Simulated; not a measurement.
All-electron atom: Ac71+ in [Ar] (the NIST ground configuration). Method: scalar-relativistic Kohn-Sham, SCAN, spin-polarised, spherical densities, finite nucleus; meta-GGA in the generalised Kohn-Sham scheme; Fermi nuclear charge, rms radius 5.6697 fm; computed with a radial shooting solver on a logarithmic mesh with Libxc functionals.

Normalised radial functions P(r) = r R(r), r in bohr:

```
   r/bohr * 2p, o 3s (the largest magnitude, 4.12, reaches the edge; | marks zero, & curves that meet)
 0.001487                             *    o
 0.001831                             |*   o
 0.002272                             |*    o
  0.00282                             |*    o
   0.0035                             | *    o
 0.004343                             | *    o
 0.005348                             |  *    o
 0.006637                             |    * o
 0.008237                             |     *o
  0.01022                             |     o *
  0.01269                             |   o      *
  0.01562                             |o            *
  0.01939                          o  |                 *
  0.02406                       o     |                    *
  0.02986                   o         |                       *
  0.03677                 o           |                          *
  0.04563                  o          |                          *
  0.05664                      o      |                        *
  0.07029                             o                    *
  0.08724                             |        o     *
   0.1074                             |         *     o
   0.1333                             |    *              o
   0.1654                             | *               o
   0.2053                             |*          o
   0.2548                             *     o
   0.3138                             * o
   0.3894                             *o
   0.4833                             &
```

2p: eigenvalue -22496 eV, 0 radial nodes, <r> = 0.0550 bohr, 90 % of the charge inside 0.0898 bohr. 3s: eigenvalue -10065.0 eV, 2 radial nodes at r = 0.0166, 0.0707 bohr, <r> = 0.147 bohr, 90 % of the charge inside 0.214 bohr.

The run behind this took 0.1 s of wall time on one thread (processor not recorded).
